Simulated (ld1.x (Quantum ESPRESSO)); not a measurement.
# Logarithmic derivatives: Er, PAW

```json
{"Element": "erbium", "Generator": "ld1.x (Quantum ESPRESSO) 7.5", "Type": "PAW", "Functional": "PBEsol", "Relativity": "non-relativistic", "Frozen core": "[Kr] 4d10", "Valence charge": "22", "Reference configuration": "4f12 5s2 5p6 5d0 6s1.5 6p0 (charge +0.5)", "Partial waves": "5s (bound): rcut 2.50, rcutus 2.75 bohr; 6s (bound): rcut 2.50, rcutus 2.75 bohr; 5p (bound): rcut 2.05, rcutus 2.35 bohr; 6p (bound, empty): rcut 2.05, rcutus 2.35 bohr; 5d (bound, empty): rcut 2.50, rcutus 3.50 bohr; 5d channel at 0.35 Ry: rcut 2.50, rcutus 3.50 bohr; 4f (bound): rcut 0.65, rcutus 0.75 bohr; 4f channel at 0.3 Ry: rcut 0.65, rcutus 0.75 bohr", "Local potential": "all-electron potential smoothed inside 3.30 bohr (lloc = -1)", "Core correction": "Bessel-smoothed model core, default radius (core density twice the valence density)", "Augmentation charge": "BESSEL, radius 0.55 bohr"}
```

The phase is arctan(r·u′/u) with u = r·R(r), unwrapped; energies in Ry, scanned from -5 to 5 Ry. A pole is an energy at which the radial function vanishes at the test radius. The pseudo phase is shifted by a multiple of π to meet the all-electron one at the reference energy, and phase errors are pseudo minus all-electron; the curves can meet again beyond the range given. Levels narrower than the energy grid can be missing from the lists of poles. n/a: not evaluated, since a narrow level or a reset projector energy made the automatic matching unsafe.

```tsv
channel	radius (bohr)	reference energy (Ry)	poles, all-electron	poles, pseudo	unbroken range about the reference energy with phases within 0.05 rad	phase error 1 Ry above the reference energy (rad)
s	3.81	-0.43	0.58, 4.88	0.57, 4.29	n/a	n/a
p	3.81	-0.24	-2.06, 1.26	-2.06, 1.27	below 2.8	+0.001
d	3.81	-0.32	-0.07, 2.74	-0.07, 2.66	below 4.1	-0.001
f	3.81	-0.76	1.83	1.86	below 2.7	+0.000
```

Phases in the f channel:

```
E (Ry)  all-electron  pseudo
 -5.00         1.456   1.456
 -4.48         1.450   1.450
 -3.96         1.442   1.442
 -3.44         1.434   1.434
 -2.92         1.423   1.423
 -2.40         1.409   1.409
 -1.88         1.391   1.391
 -1.36         1.365   1.365
 -0.84         1.310   1.310
 -0.32         1.256   1.256
  0.20         1.061   1.061
  0.72        -0.100  -0.097
  1.24        -1.331  -1.326
  1.76        -1.552  -1.545
  2.28        -1.677  -1.660
  2.80        -1.880  -1.807
  3.32        -3.446  -2.398
  3.84        -4.476  -4.259
  4.36        -4.622  -4.545
  4.88        -4.688  -4.634
```

The run behind this needed 1.2 s of wall time on one thread (processor not recorded).
